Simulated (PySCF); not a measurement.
Gas-phase reaction: Te(CH3)2 + 3 F2 + C4H8 (1-butene) ⇌ TeF6 + 2 C3H7 (n-propyl)

Energies from PySCF (xtb for GFN2), thermal terms from the rigid-rotor harmonic-oscillator model, ideal gas at 1 bar. S°(298 K) at PBE0/def2-TZVP differs from the NASA 1993 table for C4H8 (1-butene) (-15 J/mol/K); whether the harmonic model or the table's entry is off was not settled. † marks an energy on the PBE0/def2-TZVP geometry and frequencies; other levels use their own. MP2 freezes the core. Open shells (unrestricted): C3H7 (n-propyl) (multiplicity 2); the rest are closed-shell singlets. GFN2 has no spin-polarisation term. B3LYP is the form with VWN-RPA correlation. Te: scalar-relativistic def2 core potential, no spin-orbit coupling. No R ln 2 is added for the mirror-image form of C3H7 (n-propyl). MP2 isn't extrapolated to the basis-set limit; its ΔH°(298 K) is -1132.1 kJ in def2-SVP and -1239.0 kJ in def2-TZVPP. The harmonic model lacks anharmonicity and excited electronic states, which grow with temperature; levels with a mode under 35 cm⁻¹ are left out. Internal rotation in C4H8 (1-butene), C3H7 (n-propyl) is treated as a harmonic vibration of one conformer, which makes the entropy rough. Soft modes under 120 cm⁻¹ make the harmonic entropy rough for Te(CH3)2. Warning, point group unlike the PBE0 one: C3H7 (n-propyl) (GFN2-xTB).

```json
[
 {"level": "B3LYP/def2-TZVP†", "ΔE electronic, kJ": "-1177", "ΔH°(298 K), kJ": "-1176", "ΔS°(298 K), J/K": "-300", "ΔG°(1600 K), kJ": "-726"},
 {"level": "GFN2-xTB", "ΔE electronic, kJ": "-1044", "ΔH°(298 K), kJ": "-1046", "ΔS°(298 K), J/K": "-240", "ΔG°(1600 K), kJ": "-697"},
 {"level": "M06-2X/def2-TZVP†", "ΔE electronic, kJ": "-1292", "ΔH°(298 K), kJ": "-1291", "ΔS°(298 K), J/K": "-300", "ΔG°(1600 K), kJ": "-841"},
 {"level": "MP2/def2-SVP†", "ΔE electronic, kJ": "-1133", "ΔH°(298 K), kJ": "-1132", "ΔS°(298 K), J/K": "-300", "ΔG°(1600 K), kJ": "-682"},
 {"level": "PBE/def2-SVP", "ΔE electronic, kJ": "-1042", "ΔH°(298 K), kJ": "-1041", "ΔS°(298 K), J/K": "-295", "ΔG°(1600 K), kJ": "-598"},
 {"level": "PBE0/def2-QZVP†", "ΔE electronic, kJ": "-1264", "ΔH°(298 K), kJ": "-1262", "ΔS°(298 K), J/K": "-300", "ΔG°(1600 K), kJ": "-813"},
 {"level": "PBE0/def2-SVP†", "ΔE electronic, kJ": "-1059", "ΔH°(298 K), kJ": "-1058", "ΔS°(298 K), J/K": "-300", "ΔG°(1600 K), kJ": "-608"},
 {"level": "r2SCAN/def2-TZVP†", "ΔE electronic, kJ": "-1288", "ΔH°(298 K), kJ": "-1287", "ΔS°(298 K), J/K": "-300", "ΔG°(1600 K), kJ": "-837"},
 {"level": "ωB97X-V/def2-TZVP†", "ΔE electronic, kJ": "-1230", "ΔH°(298 K), kJ": "-1229", "ΔS°(298 K), J/K": "-300", "ΔG°(1600 K), kJ": "-779"}
]
```
ΔH° is lowest at M06-2X/def2-TZVP† and highest at PBE/def2-SVP. No reference value is set beside these.
